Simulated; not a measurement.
Values are calculated unless marked as measured or tabulated.
Fractional charge and spin in the 6p shell of nobelium: the spin-up occupation runs from 2 to 3 and the spin-down occupation from 2 to 3; the fullest corner is No3+, [Hg] 5f(up 6.5, down 6.5) 6p(up 3, down 3). Level of theory: scalar-relativistic Kohn-Sham, PBEsol, spin-polarised, spherical densities, finite nucleus; Fermi nuclear charge, rms radius of each element as measured or else 0.836 A^(1/3) + 0.57 fm (a radial shooting solver on a logarithmic mesh with Libxc functionals). Energy (eV) minus the two flat planes that join the four corners (they meet along the diagonal where the two added fractions sum to one electron); zero is where a piecewise linear energy would lie.

down \ up       2     2.5       3
2           0.000  -1.752   0.000
2.5        -1.752   0.197  -1.681
3           0.000  -1.681   0.000

Corners above the fullest one (they belong to No4+ and the next ion): (up 3, down 2) 61.335 eV, (up 2, down 3) 61.335 eV, (up 2, down 2) 137.19 eV. With half an added electron in each spin the energy lies 0.197 eV from the planes, and with half an added electron in spin up alone -1.752 eV. The planes are only a guide here: the flat-plane condition holds for ground states with one frontier orbital, while this shell lies below other occupied shells, so the corners above the fullest one are inner-hole states and not the ground states of those ions.

Timing: 6 timed runs behind this took 0.44 to 0.47 s of wall time each (median 0.45 s), on one thread (processor not recorded).
